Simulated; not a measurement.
B3LYP has the VWN-RPA correlation part, as in Gaussian. 

**Si29H35-NH2 (charge 0, multiplicity 1)**

These are the program with B3LYP-D3(BJ)/def2-SVP // PBE-D3(BJ)/def2-SVP values and carry that method's errors.

The HOMO is -6.53 eV. The dipole moment is 1.69 D. The LUMO comes out as -1.74 eV, the HOMO–LUMO gap is 4.80 eV and the vertical ionisation energy (Delta-SCF) is 7.69 eV. The total energy is -230503.51 eV.

```xyz
67

N     -3.4086    -3.7014     1.1181
Si    -2.5872    -2.6397    -0.0251
Si    -3.9337    -1.3579    -1.5069
Si    -2.6027     0.1348    -2.7656
Si    -1.3482    -1.3134    -4.1404
Si     0.1128    -2.5743    -2.7840
Si    -1.3356    -3.9554    -1.5321
Si     1.4790    -1.2352    -1.4038
Si     2.8630     0.1246    -2.7453
Si     4.2129     1.5947    -1.4848
Si     2.8433     2.8463    -0.0261
Si     1.6032     4.2068    -1.5029
Si     0.1469     2.8480    -2.7689
Si     1.6258     1.5952    -4.1157
Si    -1.2280     1.4930    -1.4137
Si    -2.5831     2.8629    -0.0535
Si    -1.3397     4.2044     1.4379
Si     0.1089     2.8251     2.6903
Si    -1.3775     1.5717     4.0297
Si    -2.6160     0.1246     2.6377
Si    -3.9634     1.6095     1.3926
Si    -1.2331    -1.2324     1.2928
Si     0.0927    -2.5925     2.6886
Si     1.5768    -1.3540     4.0427
Si     2.8352     0.1036     2.6783
Si     4.1837    -1.3740     1.4262
Si     2.8099    -2.6194    -0.0332
Si     1.5496    -3.9661     1.4418
Si     1.4775     1.4757     1.3222
Si     0.1237     0.1320    -0.0532
H     -3.9377    -4.4912     0.7341
H     -3.9581    -3.2434     1.8531
H     -4.5647    -2.3108    -2.4991
H     -5.0595    -0.6479    -0.8021
H     -3.4719     1.0267    -3.6230
H     -2.3149    -2.2845    -4.7772
H     -0.6259    -0.5903    -5.2433
H      0.9975    -3.4399    -3.6519
H     -2.3117    -4.5752    -2.5072
H     -0.6027    -5.0799    -0.8525
H      3.7372    -0.7591    -3.6058
H      5.3255     0.8852    -0.7638
H      4.8382     2.5680    -2.4570
H      3.7043     3.7120     0.8654
H      0.8817     5.3202    -0.7946
H      2.5859     4.8314    -2.4658
H     -0.7287     3.7171    -3.6425
H      0.9221     0.8830    -5.2377
H      2.6059     2.5688    -4.7278
H     -3.4377     3.7400    -0.9399
H     -2.3208     4.8228     2.4065
H     -0.6121     5.3218     0.7425
H      0.9907     3.6797     3.5722
H     -2.3496     2.5456     4.6540
H     -0.6782     0.8402     5.1419
H     -3.4947    -0.7689     3.4878
H     -5.0781     0.9094     0.6651
H     -4.5864     2.5755     2.3736
H     -0.8071    -3.4398     3.5562
H      0.8787    -0.6292     5.1606
H      2.5485    -2.3309     4.6633
H      3.7085     0.9874     3.5397
H      4.8042    -2.3471     2.4014
H      5.2997    -0.6690     0.7057
H      3.6686    -3.4953    -0.9171
H      0.8279    -5.0782     0.7325
H      2.5278    -4.5915     2.4090
```
Charge 0, spin multiplicity 1.
